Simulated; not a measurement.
The nuclear charge of neutral bismuth is varied continuously with 83 electrons held in [Hg] 6p3. Method: Dirac Kohn-Sham, PBE, spin-unpolarised, spherical densities, finite nucleus; open shells fill j = l - 1/2 first; Fermi nuclear charge, rms radius 5.5211 fm; computed with a radial shooting solver on a logarithmic mesh with Libxc functionals. By the Hellmann-Feynman theorem dE/dZ = E(electron-nucleus)/Z, the electronic potential at the nucleus (averaged over a nucleus of fixed radius).

| Z | E (hartree) | E(electron-nucleus)/Z (hartree) | HOMO | e(HOMO) (eV) | <r> HOMO (bohr) |
|---|---|---|---|---|---|
| 82.8 | -21443.4499 | -656.152 | 6p3/2 | -2.348 | 3.434 |
| 83 | -21574.9403 | -658.753 | 6p3/2 | -3.710 | 3.262 |
| 83.2 | -21706.9512 | -661.357 | 6p3/2 | -5.172 | 3.124 |
| 83.4 | -21839.4835 | -663.966 | 6p3/2 | -6.722 | 3.008 |
| 83.6 | -21972.5379 | -666.579 | 6p3/2 | -8.352 | 2.908 |
| 83.8 | -22106.1153 | -669.196 | 6p3/2 | -10.056 | 2.821 |
| 84 | -22240.2168 | -671.819 | 6p3/2 | -11.831 | 2.742 |

The central difference of E at Z = 83 is -658.753 hartree, to compare with the third column; the second derivative is -13 hartree.

Run times: 7 timed runs behind this took 0.13 to 0.14 s of wall time each (median 0.13 s), on one thread (processor not recorded).
